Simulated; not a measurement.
All-electron atom: S in [Ne] 3s2 3p4. Method: Dirac Kohn-Sham, PBEsol, spin-unpolarised, spherical densities, finite nucleus; open shells are shared between the two j in proportion to 2j + 1; Fermi nuclear charge, rms radius 3.2611 fm; computed with a radial shooting solver on a logarithmic mesh with Libxc functionals.

Normalised radial functions P(r) = r R(r) (large component), r in bohr:

| r | 2p1/2 | 3s1/2 | 3p3/2 |
|---|---|---|---|
| 0.004541 | 0.0030 | 0.0461 | 0.0007 |
| 0.005819 | 0.0048 | 0.0578 | 0.0011 |
| 0.007456 | 0.0076 | 0.0720 | 0.0018 |
| 0.009479 | 0.0118 | 0.0883 | 0.0029 |
| 0.01215 | 0.0187 | 0.1081 | 0.0047 |
| 0.01557 | 0.0295 | 0.1305 | 0.0075 |
| 0.01979 | 0.0456 | 0.1540 | 0.0117 |
| 0.02536 | 0.0710 | 0.1786 | 0.0184 |
| 0.03249 | 0.1096 | 0.2007 | 0.0286 |
| 0.04164 | 0.1667 | 0.2158 | 0.0437 |
| 0.05294 | 0.2461 | 0.2178 | 0.0647 |
| 0.06784 | 0.3598 | 0.1989 | 0.0947 |
| 0.08693 | 0.5114 | 0.1505 | 0.1344 |
| 0.1114 | 0.7016 | 0.0665 | 0.1836 |
| 0.1416 | 0.9140 | -0.0481 | 0.2369 |
| 0.1815 | 1.1401 | -0.1883 | 0.2896 |
| 0.2325 | 1.3334 | -0.3213 | 0.3254 |
| 0.298 | 1.4417 | -0.4017 | 0.3239 |
| 0.3788 | 1.4215 | -0.3828 | 0.2668 |
| 0.4855 | 1.2541 | -0.2317 | 0.1371 |
| 0.6221 | 0.9667 | 0.0441 | -0.0607 |
| 0.7908 | 0.6430 | 0.3702 | -0.2906 |
| 1.013 | 0.3477 | 0.6694 | -0.5195 |
| 1.299 | 0.1482 | 0.8298 | -0.6813 |
| 1.664 | 0.0468 | 0.7993 | -0.7276 |
| 2.116 | 0.0108 | 0.6234 | -0.6567 |
| 2.711 | 0.0015 | 0.3866 | -0.5013 |
| 3.474 | 0.0001 | 0.1875 | -0.3214 |
| 4.452 | 0.0000 | 0.0686 | -0.1705 |
| 5.659 | 0.0000 | 0.0189 | -0.0752 |
| 7.252 | 0.0000 | 0.0033 | -0.0246 |

2p1/2: eigenvalue -157.13 eV, 0 radial nodes, <r> = 0.441 bohr, 90 % of the charge inside 0.736 bohr. 3s1/2: eigenvalue -17.193 eV, 2 radial nodes at r = 0.129, 0.601 bohr, <r> = 1.70 bohr, 90 % of the charge inside 2.58 bohr. 3p3/2: eigenvalue -6.950 eV, 1 radial node at r = 0.581 bohr, <r> = 2.07 bohr, 90 % of the charge inside 3.29 bohr.

Time and hardware: the calculation behind this needed 0.07 s of wall time on one thread (processor not recorded).
